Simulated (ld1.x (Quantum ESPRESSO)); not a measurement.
Pseudopotential generation for berkelium: PAW, PBE, scalar-relativistic.

```json
{
  "Element": "Bk (Z = 97)",
  "Generator": "ld1.x (Quantum ESPRESSO) 7.5",
  "Type": "PAW",
  "Functional": "PBE",
  "Relativity": "scalar-relativistic",
  "Frozen core": "[Xe] 4f14 5d10",
  "Valence charge": "19",
  "Reference configuration": "5f9 6s2 6p6 6d0.5 7s1.5 7p0",
  "Partial waves": "6s (bound): rcut 1.70, rcutus 1.85 bohr; 7s (bound): rcut 1.70, rcutus 1.85 bohr; 6p (bound): rcut 2.85, rcutus 3.05 bohr; 7p (bound, empty): rcut 2.85, rcutus 3.05 bohr; 6d (bound): rcut 1.80, rcutus 2.45 bohr; 6d channel at 0.75 Ry: rcut 1.80, rcutus 2.45 bohr; 5f (bound): rcut 1.45, rcutus 1.55 bohr; 5f channel at 2.4 Ry: rcut 1.45, rcutus 1.55 bohr",
  "Local potential": "all-electron potential smoothed inside 1.40 bohr (lloc = -2)",
  "Core correction": "Bessel-smoothed model core, default radius (core density twice the valence density)",
  "Augmentation charge": "PSQ, inside the norm-conserving radii"
}
```

(1) Is the overlap operator S = 1 + Σ q|β⟩⟨β| positive definite (Bessel basis up to 400 Ry)?

## Answers

(1) No: its lowest eigenvalue is -0.382, in the p channel, so the generalised eigenproblem breaks down once the basis is large enough.

Its largest configuration-test error is +3.2 meV (5f9 6s2 6p6 6d0 7s2 7p0). Test run stopped at test 2 of 7 (negative rho).

The ghost test of this file was not conclusive. Its overlap operator is not positive definite in a basis up to 400 Ry (lowest eigenvalue p -0.38), so the file is unfit for use: the generalised eigenproblem breaks down once the basis is large enough, and its test numbers describe a broken file.

The calculation behind this took 3.6 s of wall time on one thread (processor not recorded).
